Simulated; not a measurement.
Reaction (redistribution): `[SiH3]BS[SiH3]` + `CC#C[SiH3]` → `CB[SiH3]` + `[SiH3]C#CS[SiH3]`

Computed with an electronic-structure code on PBE0-D4/def2-TZVP structures; ΔE is electronic, products minus reactants. CBS: MP2 limit from def2 TZ/QZ plus the TZ coupled-cluster correction, frozen cores. Functionals use def2-TZVPP. Each species was taken in one conformer, which may not be the lowest.

```tsv
level	ΔE (kcal/mol)
ωB97X-V	26.2
HF/def2-QZVPP	26.8
```

(1) What does CCSD(T)/CBS give? (Estimate.)

Largest T1 diagnostic among the species: 0.015.

Answers

(1) Computed: +26.9 kcal/mol. The listed levels differ from it by -0.7, -0.1 kcal/mol.

CCSD(T)/CBS has its own doubt, a few kJ/mol and more with outer-core shells, so smaller differences from it don't rank the levels.

Wall-clock times of runs on species here: PBE0-D4/def2-TZVP vibrational analysis (3 runs), 1.8 to 2.7 min each. They ran on 2 to 4 threads of Arm Neoverse V1 (where recorded). Some shared hosts; development build.
